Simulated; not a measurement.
`F[CH]1[BH][Al]1[F]` + H₂ → `[F][Al]1[BH][CH2]1` + H–F at 500 K and 1 bar (hydrogenolysis of a C–F bond).

Program: an electronic-structure code. Geometries: PBE0-D4/def2-TZVP. ΔE: electronic, gas phase. CCSD(T)/CBS is the MP2 limit (def2-TZVPP, def2-QZVPP) plus CCSD(T) − MP2 in def2-TZVPP, frozen cores. This one scheme is used for every species.

| species | CCSD(T)/CBS energy (Eh) | H − E (kJ/mol) | S (J/(mol·K)) |
| --- | --- | --- | --- |
| `F[CH]1[BH][Al]1[F]` | -505.64841 | 125.2 | 388.7 |
| H₂ | -1.17544 | 41.0 | 145.5 |
| `[F][Al]1[BH][CH2]1` | -406.47307 | 139.3 | 354.1 |
| H–F | -100.39570 | 39.4 | 188.7 |

H − E and S are ideal-gas, rigid-rotor, harmonic terms from PBE0-D4/def2-TZVP. The MP2-based limit puts H₂ 0.8 mEh under its directly extrapolated value; such offsets cancel only in part. 1 Eh = 2625.50 kJ/mol, R = 8.31446 J/(mol·K).

Task: By hand: ΔE, ΔH, ΔS and ΔG.

Result: ΔE = (-406.47307) + (-100.39570) − (-505.64841) − (-1.17544) = -0.04492 Eh = -117.9 kJ/mol. Δ(H − E) = 139.3 + 39.4 − 125.2 − 41.0 = 12.5, so ΔH = -105.4 kJ/mol. ΔS = 354.1 + 188.7 − 388.7 − 145.5 = 8.6 J/(mol·K). ΔG = -105.4 − 500 × (8.6)/1000 = -109.7 kJ/mol.

Task: By hand: the equilibrium constant, and the temperature at which ΔG would vanish if ΔH and ΔS stayed fixed.

Result: log₁₀ K = −ΔG/(RT ln 10) = 11.5. ΔH and −TΔS have one sign here, so there is no such temperature.

The number of gas molecules stays the same, so ΔS is small and ΔH decides. A doubt of 5 kJ/mol in ΔE shifts log₁₀ K by 0.5 here. These are equilibria of isolated gas molecules and say nothing of rates. Largest T1 diagnostic: 0.015 (customary marks: 0.02 for closed shells, 0.045 for open ones).

Wall-clock times of runs on species here (2 to 7 atoms): CCSD(T)/def2-QZVPP single point (2 runs), 0.15 to 0.75 s each; PBE0-D4/def2-TZVP relaxation (4 runs), 0.15 to 41 s each; CCSD(T)/def2-TZVPP single point (4 runs), 0.1 to 76 s each; PBE0-D4/def2-TZVP vibrational analysis (4 runs), 0.15 s to 1.7 min each. They ran on 2 threads of Arm Neoverse V1 or Arm Neoverse V2 (where recorded). Some hosts were shared with other jobs. The program was a development build.
